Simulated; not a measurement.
Input (B3LYP-D3(BJ)/def2-TZVP):

Input:
```yaml
crystal:
  periodic: [false, false, false]
  atoms:
    - {symbol: Au, position_ang: [-0.05276655, 0.50573475, -0.45142608]}
    - {symbol: Cl, position_ang: [-0.27488538, 2.20507749, -1.98489531]}
    - {symbol: O, position_ang: [0.17028467, -1.79797803, 1.64424004]}
    - {symbol: C, position_ang: [0.13463130, -0.90112334, 0.81735267]}
basis:
  gaussian:
    orbitals: def2-TZVP
hamiltonian:
  xc: b3lyp
  dispersion: d3bj
total_charge: -1
magnetization: {spin_polarized: true, initial_magnetization: 1}
relax: {f_tol: 0.002, max_steps: 150}
```

Output:

```
WARN dft: RAYON_NUM_THREADS=1 ignored (pool sized by the plan → 1); use --threads N
Functional definition: B3LYP
integrals: 0.06 GiB planned
984 factors; their error is unknown
mean field: 0.72 GiB planned
mean field evaluation 1: about -19300.4565 eV, gradient 3.8e1 eV
mean field evaluation 2: about -19275.2543 eV, gradient 8.7e1 eV
mean field evaluation 4: about -19305.7790 eV, gradient 7.1e0 eV
mean field evaluation 8: about -19305.9453 eV, gradient 1.4e-1 eV
mean field evaluation 16: about -19306.0102 eV, gradient 1.0e-3 eV
mean field evaluation 32: about -19305.9989 eV, gradient 9.3e-2 eV
mean field -19306.01017061 eV, -709.4827876862 hartree, gradient 8.8e-6 eV, S^2 0.753691; 4 other end points of the search recorded, 0 dependent functions left out
the calculation of the forces begins
reference -19306.01039387 eV, -709.4827958908 hartree; 26, 25 occupied and 113, 114 virtual orbitals, 984 factors
relax step   1: F+E_penalty+E_count = -19306.18988200 eV  Δ(F+E_penalty+E_count) = +0.000e0 eV  max|allowed force component| = 2.330e0 eV/Å  Δτ_max = 0.0000 Å  (184 SCF iters, accepted)
these checks for a lower state are left out or cut short: starts, cluster_reference, orbital_swaps, neighbouring_geometries, increment
integrals: 0.06 GiB planned
984 factors; their error is unknown
mean field: 0.72 GiB planned
mean field evaluation 64: about -19306.0826 eV, gradient 1.8e-1 eV
mean field -19306.08352055 eV, -709.4854832470 hartree, gradient 6.7e-6 eV, S^2 0.753587; 0 other end points of the search recorded, 0 dependent functions left out
the calculation of the forces begins
reference -19306.08374388 eV, -709.4854914542 hartree; 26, 25 occupied and 113, 114 virtual orbitals, 984 factors
relax step   2: F+E_penalty+E_count = -19306.26248727 eV  Δ(F+E_penalty+E_count) = -7.261e-2 eV  max|allowed force component| = 7.391e-1 eV/Å  Δτ_max = 0.0379 Å  (52 SCF iters, accepted)
these checks for a lower state are left out or cut short: starts, cluster_reference, orbital_swaps, neighbouring_geometries, increment
integrals: 0.06 GiB planned
984 factors; their error is unknown
mean field: 0.72 GiB planned
mean field -19306.16094033 eV, -709.4883283712 hartree, gradient 7.3e-6 eV, S^2 0.753995; 0 other end points of the search recorded, 0 dependent functions left out
the calculation of the forces begins
reference -19306.16116468 eV, -709.4883366159 hartree; 26, 25 occupied and 113, 114 virtual orbitals, 984 factors
relax step   3: F+E_penalty+E_count = -19306.33937463 eV  Δ(F+E_penalty+E_count) = -7.689e-2 eV  max|allowed force component| = 1.019e0 eV/Å  Δτ_max = 0.0996 Å  (64 SCF iters, accepted)
these checks for a lower state are left out or cut short: starts, cluster_reference, orbital_swaps, neighbouring_geometries, increment
integrals: 0.06 GiB planned
984 factors; their error is unknown
mean field: 0.71 GiB planned
mean field evaluation 96: about -19306.2621 eV, gradient 2.6e-5 eV
mean field -19306.26214909 eV, -709.4920477245 hartree, gradient 2.6e-5 eV, S^2 0.754920; 0 other end points of the search recorded, 0 dependent functions left out
the calculation of the forces begins
reference -19306.26237304 eV, -709.4920559547 hartree; 26, 25 occupied and 113, 114 virtual orbitals, 984 factors
relax step   4: F+E_penalty+E_count = -19306.43959871 eV  Δ(F+E_penalty+E_count) = -1.002e-1 eV  max|allowed force component| = 1.769e0 eV/Å  Δτ_max = 0.1965 Å  (48 SCF iters, accepted)
these checks for a lower state are left out or cut short: starts, cluster_reference, orbital_swaps, neighbouring_geometries, increment
integrals: 0.06 GiB planned
984 factors; their error is unknown
mean field: 0.71 GiB planned
mean field -19306.30195164 eV, -709.4935104414 hartree, gradient 1.4e-5 eV, S^2 0.754792; 0 other end points of the search recorded, 0 dependent functions left out
the calculation of the forces begins
reference -19306.30217746 eV, -709.4935187402 hartree; 26, 25 occupied and 113, 114 virtual orbitals, 984 factors
relax step   5: F+E_penalty+E_count = -19306.47921937 eV  Δ(F+E_penalty+E_count) = -3.962e-2 eV  max|allowed force component| = 1.945e0 eV/Å  Δτ_max = 0.0826 Å  (44 SCF iters, accepted)
these checks for a lower state are left out or cut short: starts, cluster_reference, orbital_swaps, neighbouring_geometries, increment
integrals: 0.06 GiB planned
984 factors; their error is unknown
mean field: 0.72 GiB planned
mean field -19306.37599901 eV, -709.4962316318 hartree, gradient 1.2e-5 eV, S^2 0.754606; 0 other end points of the search recorded, 0 dependent functions left out
the calculation of the forces begins
reference -19306.37622275 eV, -709.4962398542 hartree; 26, 25 occupied and 113, 114 virtual orbitals, 984 factors
relax step   6: F+E_penalty+E_count = -19306.55451881 eV  Δ(F+E_penalty+E_count) = -7.530e-2 eV  max|allowed force component| = 1.162e0 eV/Å  Δτ_max = 0.0653 Å  (39 SCF iters, accepted)
these checks for a lower state are left out or cut short: starts, cluster_reference, orbital_swaps, neighbouring_geometries, increment
integrals: 0.06 GiB planned
984 factors; their error is unknown
mean field: 0.71 GiB planned
mean field -19306.38484169 eV, -709.4965565944 hartree, gradient 2.2e-5 eV, S^2 0.754513; 0 other end points of the search recorded, 0 dependent functions left out
the calculation of the forces begins
reference -19306.38506401 eV, -709.4965647644 hartree; 26, 25 occupied and 113, 114 virtual orbitals, 984 factors
relax step   7: F+E_penalty+E_count = -19306.56199842 eV  Δ(F+E_penalty+E_count) = -7.480e-3 eV  max|allowed force component| = 1.314e0 eV/Å  Δτ_max = 0.1657 Å  (44 SCF iters, accepted)
these checks for a lower state are left out or cut short: starts, cluster_reference, orbital_swaps, neighbouring_geometries, increment
integrals: 0.06 GiB planned
984 factors; their error is unknown
mean field: 0.72 GiB planned
mean field evaluation 128: about -19306.3121 eV, gradient 1.4e-1 eV
mean field -19306.31216958 eV, -709.4938859437 hartree, gradient 1.5e-5 eV, S^2 0.754317; 0 other end points of the search recorded, 0 dependent functions left out
the calculation of the forces begins
reference -19306.31239331 eV, -709.4938941655 hartree; 26, 25 occupied and 113, 114 virtual orbitals, 984 factors
relax step   8: F+E_penalty+E_count = -19306.48995050 eV  Δ(F+E_penalty+E_count) = +7.205e-2 eV  max|allowed force component| = 1.362e0 eV/Å  Δτ_max = 0.1770 Å  (44 SCF iters, rejected (line search))
these checks for a lower state are left out or cut short: starts, cluster_reference, orbital_swaps, neighbouring_geometries, increment
integrals: 0.06 GiB planned
984 factors; their error is unknown
mean field: 0.72 GiB planned
mean field -19306.44416166 eV, -709.4987365630 hartree, gradient 1.1e-5 eV, S^2 0.754272; 0 other end points of the search recorded, 0 dependent functions left out
the calculation of the forces begins
reference -19306.44438326 eV, -709.4987447069 hartree; 26, 25 occupied and 113, 114 virtual orbitals, 984 factors
relax step   9: F+E_penalty+E_count = -19306.62226878 eV  Δ(F+E_penalty+E_count) = -6.027e-2 eV  max|allowed force component| = 3.882e-1 eV/Å  Δτ_max = 0.0832 Å  (44 SCF iters, accepted)
these checks for a lower state are left out or cut short: starts, cluster_reference, orbital_swaps, neighbouring_geometries, increment
integrals: 0.06 GiB planned
984 factors; their error is unknown
mean field: 0.72 GiB planned
mean field -19306.45295864 eV, -709.4990598463 hartree, gradient 1.4e-5 eV, S^2 0.754222; 0 other end points of the search recorded, 0 dependent functions left out
the calculation of the forces begins
reference -19306.45318023 eV, -709.4990679894 hartree; 26, 25 occupied and 113, 114 virtual orbitals, 984 factors
relax step  10: F+E_penalty+E_count = -19306.63196166 eV  Δ(F+E_penalty+E_count) = -9.693e-3 eV  max|allowed force component| = 7.525e-2 eV/Å  Δτ_max = 0.0301 Å  (41 SCF iters, accepted)
these checks for a lower state are left out or cut short: starts, cluster_reference, orbital_swaps, neighbouring_geometries, increment
integrals: 0.06 GiB planned
984 factors; their error is unknown
mean field: 0.72 GiB planned
mean field -19306.45359972 eV, -709.4990834053 hartree, gradient 1.4e-5 eV, S^2 0.754203; 0 other end points of the search recorded, 0 dependent functions left out
the calculation of the forces begins
reference -19306.45382175 eV, -709.4990915651 hartree; 26, 25 occupied and 113, 114 virtual orbitals, 984 factors
relax step  11: F+E_penalty+E_count = -19306.63263122 eV  Δ(F+E_penalty+E_count) = -6.696e-4 eV  max|allowed force component| = 4.082e-2 eV/Å  Δτ_max = 0.0135 Å  (40 SCF iters, accepted)
these checks for a lower state are left out or cut short: starts, cluster_reference, orbital_swaps, neighbouring_geometries, increment
integrals: 0.06 GiB planned
984 factors; their error is unknown
mean field: 0.72 GiB planned
mean field evaluation 160: about -19306.4536 eV, gradient 1.2e-1 eV
mean field -19306.45358971 eV, -709.4990830375 hartree, gradient 1.3e-5 eV, S^2 0.754189; 0 other end points of the search recorded, 0 dependent functions left out
the calculation of the forces begins
reference -19306.45381213 eV, -709.4990912115 hartree; 26, 25 occupied and 113, 114 virtual orbitals, 984 factors
relax step  12: F+E_penalty+E_count = -19306.63263067 eV  Δ(F+E_penalty+E_count) = +5.542e-7 eV  max|allowed force component| = 5.465e-2 eV/Å  Δτ_max = 0.0118 Å  (40 SCF iters, rejected (line search))
these checks for a lower state are left out or cut short: starts, cluster_reference, orbital_swaps, neighbouring_geometries, increment
integrals: 0.06 GiB planned
984 factors; their error is unknown
mean field: 0.72 GiB planned
mean field -19306.45368181 eV, -709.4990864221 hartree, gradient 2.7e-5 eV, S^2 0.754195; 0 other end points of the search recorded, 0 dependent functions left out
the calculation of the forces begins
reference -19306.45390406 eV, -709.4990945899 hartree; 26, 25 occupied and 113, 114 virtual orbitals, 984 factors
relax step  13: F+E_penalty+E_count = -19306.63272389 eV  Δ(F+E_penalty+E_count) = -9.267e-5 eV  max|allowed force component| = 3.796e-3 eV/Å  Δτ_max = 0.0058 Å  (40 SCF iters, accepted)
these checks for a lower state are left out or cut short: starts, cluster_reference, orbital_swaps, neighbouring_geometries, increment
integrals: 0.06 GiB planned
984 factors; their error is unknown
mean field: 0.72 GiB planned
mean field -19306.45367813 eV, -709.4990862869 hartree, gradient 1.2e-5 eV, S^2 0.754194; 0 other end points of the search recorded, 0 dependent functions left out
the calculation of the forces begins
reference -19306.45390042 eV, -709.4990944560 hartree; 26, 25 occupied and 113, 114 virtual orbitals, 984 factors
relax step  14: F+E_penalty+E_count = -19306.63272562 eV  Δ(F+E_penalty+E_count) = -1.729e-6 eV  max|allowed force component| = 2.370e-4 eV/Å  Δτ_max = 0.0010 Å  (32 SCF iters, accepted)
integrals: 0.06 GiB planned
984 factors; their error is unknown
mean field: 0.72 GiB planned
mean field evaluation 192: about -19306.4536 eV, gradient 1.3e-1 eV
mean field -19306.45367813 eV, -709.4990862869 hartree, gradient 1.4e-5 eV, S^2 0.754194; 2 other end points of the search recorded, 0 dependent functions left out
the calculation of the forces begins
reference -19306.45390042 eV, -709.4990944560 hartree; 26, 25 occupied and 113, 114 virtual orbitals, 984 factors
Total energy: -19306.63294791 eV, -709.5056743299 hartree
Atom 0 at    -0.013817     0.471446    -0.427913 Å, force     0.000037     0.000061    -0.000065 eV/Å
Atom 1 at    -0.377403     2.246152    -2.001027 Å, force    -0.000031     0.000002     0.000005 eV/Å
Atom 2 at    -0.117225    -1.692373     1.607915 Å, force    -0.000202    -0.000208     0.000237 eV/Å
Atom 3 at     0.485709    -1.013514     0.846296 Å, force     0.000195     0.000145    -0.000177 eV/Å
Dipole moment:     0.088362    -0.131302     0.103145 e Å
```
